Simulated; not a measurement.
`C[NH][SnH]([Cl])[O]C` + CH₃SH → `C[O][SnH]([Cl])[S]C` + CH₃NH₂  (ligand exchange at the Sn–N bond)

Calculated with an electronic-structure code (gas phase, PBE0-D4/def2-TZVP geometries, no zero-point term in ΔE). CCSD(T)/CBS is the MP2 limit (def2-TZVPP, def2-QZVPP) plus CCSD(T) − MP2 in def2-TZVPP, frozen cores. This one scheme is used for every species. DFT in def2-TZVPP. Elements past krypton have def2 core potentials. For Sn outer-core shells are correlated without core-valence functions, which leaves a few kJ/mol of doubt a bond. One conformer a species, not always the lowest.

```
               species  PBE energy (Eh)
`C[NH][SnH]([Cl])[O]C`       -885.19114
                 CH₃SH       -438.49541
 `C[O][SnH]([Cl])[S]C`      -1227.94564
                CH₃NH₂        -95.76706
```

Problem. Work out ΔE.

Solution. ΔE = (-1227.94564) + (-95.76706) − (-885.19114) − (-438.49541) = -0.02615 Eh = -68.7 kJ/mol. CCSD(T)/CBS gives -62.5 kJ/mol.

Largest T1 diagnostic among the species: 0.013.

Wall times of runs on species here: PBE0-D4/def2-TZVP relaxation (4 runs), 2.7 to 43 s each. They ran on 2 to 4 threads of AMD EPYC 7R13 or Intel Xeon 6975P-C (where recorded), plus one NVIDIA H100 GPU for 2 of the runs. Some shared hosts and GPUs; development build.
